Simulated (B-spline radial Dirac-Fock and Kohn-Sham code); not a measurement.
## The M4-N45N45 Auger spectrum of Pa

System: the Pa atom, [Rn] 5f3 6d1 7s1 (not the ground configuration).

The run's input, task.json:

```json
{"items": [{
  "Z": 91,
  "q": 0,
  "cfg": [[1, 0, 2], [2, 0, 2], [2, 1, 6], [3, 0, 2], [3, 1, 6], [3, 2, 10], [4, 0, 2], [4, 1, 6], [4, 2, 10], [4, 3, 14], [5, 0, 2], [5, 1, 6], [5, 2, 10], [5, 3, 3], [6, 0, 2], [6, 1, 6], [6, 2, 1], [7, 0, 1]],
  "A": 231,
  "rrms": 5.6995,
  "do": ["binding", "quiet", "double"]
}]}
```

Command: `python xray_run.py task.json out`

The computed values come from an atomic code on a B-spline grid: ΔSCF Dirac-Fock with Breit, self-energy and vacuum polarisation, finite nucleus, configuration average. The two-hole levels come from diagonalising the Coulomb interaction among the jj configurations; intensities are independent-particle Coulomb rates. Kinetic energies are from the vacuum level. No correlation. Open outer shells are spectators and are not coupled to the holes.

```
kinetic energy (eV)  J  leading jj holes (weight)  leading LS term (weight)
             2064.4  0                N4N4 (0.99)                ³P0 (0.50)
             2076.1  2                N4N4 (1.00)                ³F2 (0.61)
             2111.3  4                N4N5 (0.99)                ¹G4 (0.86)
             2112.1  1                N4N5 (1.00)                ³P1 (1.00)
             2114.2  2                N4N5 (0.99)                ³P2 (0.51)
             2118.7  3                N4N5 (1.00)                ³F3 (1.00)
             2144.0  0                N5N5 (0.99)                ¹S0 (0.50)
             2153.5  2                N5N5 (1.00)                ¹D2 (0.49)
             2157.7  4                N5N5 (0.99)                ³F4 (0.86)
```

The intensity is shared as follows: 2111.3 eV 29.0 %, 2076.1 eV 25.6 %, 2118.7 eV 14.4 %, 2114.2 eV 13.2 %, 2112.1 eV 8.9 %, 2064.4 eV 8.4 %, 2153.5 eV 0.4 %, 2157.7 eV 0.1 %, 2144.0 eV 0.0 %.

The strongest line, by its leading LS label ¹G4, lies at 2111.3 eV. The mean weight of the leading component is 1.00 in jj and 0.70 in LS coupling, so jj labels describe these levels better.
